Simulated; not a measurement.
Someone proposes this structure and relaxes it. [SiCl2]+ (intended: bonds Si1–Cl2, Si1–Cl3), every atom displaced at random, sigma 0.30 A.

```xyz
3

Si    -0.0950    -0.3336     0.6685
Cl     1.0886     1.2335     0.0593
Cl    -0.9936    -0.8999    -0.7278
```
Charge +1, spin multiplicity 2.

Task: What does the optimisation end at, by PBE0/def2-TZVP, unrestricted?

Result: After 5 energy evaluations the energy has fallen by 22.9 kcal/mol and the intended bonds are there. The end point (C2v): minimum.

Final geometry:
Distances (Å): Si1–Cl2 1.963, Si1–Cl3 1.963; angles (°): Cl2–Si1–Cl3 122.4.

At the end point <S²> = 0.75. Bonds are judged by distance (1.2 times the sum of covalent radii, 1.32 for bridging hydrogen, 1.5 where pieces are held stiffly; atoms across a flat four-ring of two O, N, S or halogen bridges, and doubly bridged s-block atoms, are not joined).
